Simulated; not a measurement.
Reactions of CH7ClSiSn (`ClC[SiH2][SnH3]`).

Program: an electronic-structure code. Geometries: PBE0-D4/def2-TZVP. ΔE: electronic, gas phase. CCSD(T)/CBS adds triple-zeta CCSD(T) − MP2 to the extrapolated MP2 energy (def2 sets, frozen cores). This one scheme is used for every species. Double bonds are as drawn, so ΔE can hold a change between cis and trans. Functionals use def2-TZVPP. def2 core potentials past Kr. For Br, Ge, Sn outer-core shells are correlated without core-valence functions, which leaves a few kJ/mol of doubt a bond. Scalar relativity is left out up to krypton. Each species was taken in one conformer, which may not be the lowest.

| reaction | r2SCAN-D4 (kJ/mol) | HF/CBS(def2) (kJ/mol) | ωB97X-V (kJ/mol) | MP2/CBS(def2) (kJ/mol) |
| --- | --- | --- | --- | --- |
| `ClC[SiH2][SnH3]` + `C#C` → `C#C[SiH2]CCl` + `[SnH4]` | -12 | -25 | -11 | -6 |
| `ClC[SiH2][SnH3]` + `BP(N)[SiH3]` → `B[P]([SiH3])[SnH3]` + `N[SiH2]CCl` | -104 | -121 | -104 | -121 |
| `ClC[SiH2][SnH3]` + HBr → `ClC[SiH2]Br` + `[SnH4]` | -66 | -84 | -68 | -67 |
| `ClC[SiH2][SnH3]` + `CON` → `N[SiH2]CCl` + `C[O][SnH3]` | -247 | -278 | -245 | -274 |
| `ClC[SiH2][SnH3]` + `O[SiH2][SiH3]` → `O[SiH2][SiH2]CCl` + `[SiH3][SnH3]` | 1 | 0 | 1 | 3 |
| `ClC[SiH2][SnH3]` + `FCC1CO1` → `FC[SiH2][SnH3]` + `ClCC1CO1` | 13 | 15 | 14 | 17 |
| `ClC[SiH2][SnH3]` + `CC(F)F` → `CC(F)(F)CCl` + `[SiH3][SnH3]` | 10 | 10 | 9 | 17 |
| `ClC[SiH2][SnH3]` + `CN[SiH3]` → `C[NH][SnH3]` + `[SiH3][SiH2]CCl` | 83 | 92 | 83 | 91 |
| `ClC[SiH2][SnH3]` + `[SiH3]/N=[CH]\[GeH3]` → `ClC[SiH2][GeH3]` + `[SiH3]/N=[CH]\[SnH3]` | 10 | 15 | 12 | 14 |
| `ClC[SiH2][SnH3]` + `[SiH3]S` → `S[SiH2][SiH2]CCl` + `[SnH4]` | 24 | 30 | 26 | 39 |

**Question.** Give the CCSD(T)/CBS values in the same order. (An estimate is asked.)

**Answer.** The program gave: -5, -112, -62, -257, 3, 16, 13, 84, 12, 33 kJ/mol.

Largest T1 diagnostic: 0.016, for `BP(N)[SiH3]`.

Wall times of runs on species here (2 to 12 atoms): PBE0-D4/def2-TZVPP single point (27 runs), 0.4 to 9.5 s each; wB97X-V/def2-TZVPP single point (27 runs), 0.85 to 15 s each; PBE0-D4/def2-TZVP relaxation (27 runs), 2.4 s to 1.9 min each; PBE0-D4/def2-TZVP vibrational analysis (19 runs), 3.5 s to 4.1 min each. They ran on 2 to 4 threads of various AMD EPYC, Arm Neoverse and Intel Xeon processors (where recorded). Some hosts were shared, and the program was a development build.
